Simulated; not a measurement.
Reactions of C₅H₆O, SMILES `C#CCC(C)=O`.

Gas-phase electronic energies from the program, PBE0-D4/def2-TZVP geometries. CCSD(T)/CBS is the MP2 limit (def2-TZVPP, def2-QZVPP) plus CCSD(T) − MP2 in def2-TZVPP, frozen cores. This one scheme is used for every species. For Ge outer-core shells are correlated without core-valence functions, which leaves a few kJ/mol of doubt a bond. Scalar relativity is left out up to krypton. Each species was taken in one conformer, which may not be the lowest.

(1) Order these by ΔE at CCSD(T)/CBS, lowest first. (Estimate.)
A. `C#CCC(C)=O` + CH₄ → `CCC(C)=O` + `C#C`
B. `C#CCC(C)=O` + H₂O → `C#CCO` + `CC=O`
C. `C#CCC(C)=O` + HCl → `C#CCCl` + `CC=O`
D. `C#CCC(C)=O` + `OBCl` → `CC(=O)OBCl` + `C#CC`
E. `C#CCC(C)=O` + `[OH][GeH3]` → `CC(=O)[O][GeH3]` + `C#CC`

Largest T1 diagnostic: 0.014, for `CC(=O)OBCl`.

Answers

(1) E (-15.5 kcal/mol), D (-2.4 kcal/mol), A (+4.7 kcal/mol), C (+14.4 kcal/mol), B (+20.0 kcal/mol).

Wall-clock times of runs on species here: PBE0-D4/def2-TZVP vibrational analysis (14 runs), 0.8 s to 3.2 min each. They ran on 2 to 4 threads of various Arm Neoverse and Intel Xeon processors (where recorded). Some shared hosts; development build.
